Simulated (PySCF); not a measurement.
Mapped SMILES: `[CH3:1][C:2]([CH3:3])([CH3:4])[N+:5](=[O:6])[O-:7]` (H(Xn): hydrogen on atom n).

GIAO shifts from PySCF 2.14 on PBE0-D3(BJ)/def2-SVP geometries (one conformer, non-relativistic, equivalent nuclei averaged), against TMS at the same level and in the same medium; PCM means IEF-PCM chloroform.

Measured (solution, not stated per compound (mostly CDCl3 or CCl4); Pretsch, Buehlmann, Badertscher, Structure Determination of Organic Compounds, 4th ed. (2009)): C2 85.2, C1/C3/C4 26.9, H(C1)/H(C3)/H(C4) 1.59 ppm.

Question: Which unscaled values do PBE0/pcSseg-1, PCM; WP04/pcSseg-1, PCM; wB97X-D/pcSseg-1, PCM give, and how close are they?

Answer: 
```csv
atoms,measured,"PBE0/pcSseg-1, PCM","WP04/pcSseg-1, PCM","wB97X-D/pcSseg-1, PCM"
C2,85.2,86.2,93.9,86.9
C1/C3/C4,26.9,29.8,30.0,29.9
H(C1)/H(C3)/H(C4),1.59,1.56,1.58,1.56
```

Mean absolute error for 13C: PBE0/pcSseg-1, PCM 2.0, WP04/pcSseg-1, PCM 5.9, wB97X-D/pcSseg-1, PCM 2.4 ppm.

Mean absolute error for 1H: PBE0/pcSseg-1, PCM 0.03, WP04/pcSseg-1, PCM 0.01, wB97X-D/pcSseg-1, PCM 0.03 ppm.

Wall-clock times with 16 atoms in the input: PBE0/pcSseg-1 NMR shielding, 15 s; WP04/pcSseg-1 NMR shielding, 16 s; wB97X-D/pcSseg-1 NMR shielding, 20 s. They ran on one thread of Intel Xeon Platinum 8559C. This isn't a like-for-like benchmark. The hosts were shared with other jobs, which can slow a run.
